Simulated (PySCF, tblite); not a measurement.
# Complex of hydrogen bromide and cyanoacetylene

A gas-phase complex of hydrogen bromide and cyanoacetylene; neutral, singlet. The structure comes from a short search (6 tight-binding starts) and was relaxed by PBE0-D3(BJ)/def2-SVPD; another way of binding may lie lower. Frequencies by PBE0-D3(BJ)/def2-SVPD show no clear imaginary mode.

```
part              name  SMILES  atoms  charge  multiplicity
   1  hydrogen bromide      Br    1–2       0             1
   2    cyanoacetylene  C#CC#N    3–7       0             1
```

Coordinates in Å:
```
Br1     1.369   -0.447    1.078
H2      0.047   -0.516    0.512
C3     -5.211   -0.835   -1.779
C4     -4.105   -0.764   -1.292
C5     -2.848   -0.684   -0.742
N6     -1.789   -0.616   -0.278
H7     -6.194   -0.897   -2.211
```

```tsv
contact	kind (by geometry)	distance (Å)	angle (°)
H2···N6	hydrogen bond	2.001	180
```

Interaction energies are complex less parts, with the parts frozen as they stand in it; counterpoise-corrected, in kcal/mol (PySCF).

Problem. How strongly do the parts interact, level by level?

Solution. 
```tsv
level	interaction	superposition error removed
wB97M-D3(BJ)/def2-TZVPD	-3.51	-0.15
PBE0-D3(BJ)/def2-TZVPD	-4.32	-0.16
```

Problem. What holds them together? Decompose the wB97M-D3(BJ)/def2-TZVPD energy: frozen parts, their antisymmetrised product, then relaxation.

Solution. electrostatic -7.4, Pauli repulsion +9.0, orbital relaxation -4.5, dispersion correction -0.8 kcal/mol, which sum to the value before the counterpoise correction; the Pauli term holds the exchange-correlation of the frozen density too. Of the attraction, 59 % is electrostatic, 35 % is orbital relaxation, 6 % is dispersion correction.

The parts were also relaxed and run alone, at the levels used for the complex: vibrations by PBE0-D3(BJ)/def2-SVPD; shieldings by PBE0/pcSseg-2.

Values alone: Br1–H2 bond (Å): 1.424; stretch carried by H2 (cm⁻¹, harmonic): 2682; its infrared intensity (km/mol): 15; shielding of H2 (ppm): 30.82; shielding of N6 (ppm): -42.4; shielding of Br1 (ppm): 2589.3.

Problem. How do these values change when the complex forms?

Solution. 
```tsv
property	alone	in the complex	change
Br1–H2 bond (Å)	1.424	1.439	+0.016
stretch carried by H2 (cm⁻¹, harmonic)	2682	2490	-192
its infrared intensity (km/mol)	15	1019	
shielding of H2 (ppm)	30.82	27.43	-3.39
shielding of N6 (ppm)	-42.4	-23.3	+19.1
shielding of Br1 (ppm)	2589.3	2641.9	+52.6
```

Problem. What are the binding energy from relaxed parts (wB97M-D3(BJ)/def2-TZVPD), and ΔH and ΔG of association at 298.15 K and 1 atm?

Solution. -3.45 kcal/mol, -2.18 with zero-point energy; ΔH -2.3 and ΔG +5.8 kcal/mol, from harmonic vibrations by PBE0-D3(BJ)/def2-SVPD with low modes damped.

Shieldings and excitations lack spin-orbit coupling, which matters at and next to atoms heavier than Zn.

The 5 runs behind this took 7.2 min in all, one thread each of Arm Neoverse V2 on a shared host, launched as `OMP_NUM_THREADS=1 python cluster_run.py task.json out`.
